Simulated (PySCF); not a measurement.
Computed with PBE-D3(BJ)/def2-TZVP // PBE-D3(BJ)/def2-SVP (PySCF). Isolated molecules, 0 K electronic values unless said otherwise. Excitations are Tamm–Dancoff values on a coarser integration grid. The basis has no diffuse functions, so Rydberg states are missing or too high.

Reference species (SMILES): `C(#C)c1c([SiH3])ccc2c1scc2` (neutral, multiplicity 1).

```yaml
S1 excitation (TDA): 3.73 eV
LUMO: -2.43 eV
HOMO–LUMO gap: 3.11 eV
S1–T1 gap (TDA): 0.96 eV
```

Changed species: `c1c([SiH3])c(cc2sccc21)C#C`.

**Question.** Predict the effect on the S1 excitation (TDA), LUMO, HOMO–LUMO gap and S1–T1 gap (TDA).

**Answer.** the S1 excitation (TDA) increases by 0.13 eV, to 3.86 eV; the LUMO rises by 0.08 eV, to -2.35 eV; the HOMO–LUMO gap rises by 0.09 eV, to 3.20 eV; the S1–T1 gap (TDA) increases by 0.07 eV, to 1.03 eV.
